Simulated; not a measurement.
Computed with an electronic-structure code on PBE0-D4/def2-TZVP structures; ΔE is electronic, products minus reactants. CBS: MP2 limit from def2 TZ/QZ plus the TZ coupled-cluster correction, frozen cores. This one scheme is used for every species. DFT in def2-TZVPP. HSE06 is defined as in plane-wave codes.

Consider the hydrogenolysis of a C–F bond: `F[C@H]1COC[C@@H]1F` + H₂ → `FC1CCOC1` + H–F.

`F[C@H]1COC[C@@H]1F`:

Cartesian coordinates in Å:
```
F -0.181 -1.983 0.010
C -0.601 -0.740 0.451
C 0.488 -0.065 1.251
O 1.338 0.579 0.317
C 0.728 0.592 -0.962
C -0.709 0.172 -0.761
F -1.488 1.260 -0.405
H -1.546 -0.859 0.983
H 0.048 0.674 1.931
H 1.061 -0.792 1.832
H 0.790 1.595 -1.392
H 1.234 -0.117 -1.628
H -1.163 -0.315 -1.625
```

H₂:

Z-matrix (Å, degrees):
```
H
H 1 0.746
```

`FC1CCOC1`:

Cartesian coordinates in Å:
```
F -0.661 -1.815 -0.472
C -0.063 -0.944 0.434
C -0.895 0.317 0.537
C -0.367 1.116 -0.642
O 1.026 0.859 -0.651
C 1.256 -0.442 -0.136
H 0.047 -1.492 1.372
H -0.667 0.830 1.475
H -1.962 0.101 0.498
H -0.831 0.780 -1.579
H -0.510 2.193 -0.547
H 1.595 -1.123 -0.923
H 2.032 -0.380 0.634
```

H–F:

Z-matrix (Å, degrees):
```
F
H 1 0.920
```

Q: Is it downhill or uphill in electronic energy at CCSD(T)/CBS, and by how much? (Estimate.)

A: Computed: Downhill: ΔE = -102.6 kJ/mol.

Q: What do these levels give: B97M-V, r2SCANh-D4, HSE06-D4, CAM-B3LYP-D4, PBE-QIDH, PBE, PBE0, r2SCANh, CAM-B3LYP, HF/def2-TZVPP, CCSD/def2-TZVPP, CCSD(T)/def2-TZVPP? (An estimate is asked.)

A: Computed: B97M-V -89.2, r2SCANh-D4 -89.8, HSE06-D4 -96.9, CAM-B3LYP-D4 -88.7, PBE-QIDH -102.9, PBE -91.5, PBE0 -98.0, r2SCANh -90.2, CAM-B3LYP -90.0, HF/def2-TZVPP -96.4, CCSD/def2-TZVPP -101.4, CCSD(T)/def2-TZVPP -99.1 kJ/mol.

Q: What do rigid-rotor, harmonic-oscillator terms from PBE0-D4/def2-TZVP frequencies (298.15 K, 1 bar) make of the CCSD(T)/CBS value? (Best estimate.)

A: The calculation gave: ΔZPE = +19.2 kJ/mol, ΔH = -85.5 kJ/mol, ΔS = 30 J/(mol·K), ΔG = -94.4 kJ/mol.

Largest T1 diagnostic among the species: 0.011.

From BLYP to BHLYP (50 % exact exchange), in def2-TZVPP and without D4, ΔE moves by −8.2 kJ/mol. Leaving LDA and LC-ωPBE aside and taking each functional with its dispersion term where it has one, the values, not all of them listed here, spread over 18.7 kJ/mol, from PBE-QIDH to BLYP-D4. LDA lies +4.2 kJ/mol from PBE without D4.

Wall times of runs on species here (2 to 13 atoms): BLYP-D4/def2-TZVPP single point (4 runs), 0.1 to 4.7 s each on 2 to 4 threads; CAM-B3LYP-D4/def2-TZVPP single point (4 runs), 0.1 to 5.5 s each on 2 to 4 threads; B3LYP-D4/def2-TZVPP single point (4 runs), 0.1 to 8 s each on 2 to 4 threads; LC-wPBE/def2-TZVPP single point (2 runs), 3.5 to 3.8 s each on 4 threads; PBE0-D4/def2-TZVP relaxation (4 runs), 0.15 to 47 s each on 2 to 4 threads; CCSD(T)/def2-TZVPP single point (4 runs), 0.1 s to 12 min each on 2 to 4 threads. They ran on AMD EPYC 7R43 or Intel Xeon Platinum 8259CL (where recorded). Some hosts were shared, and the program was a development build.
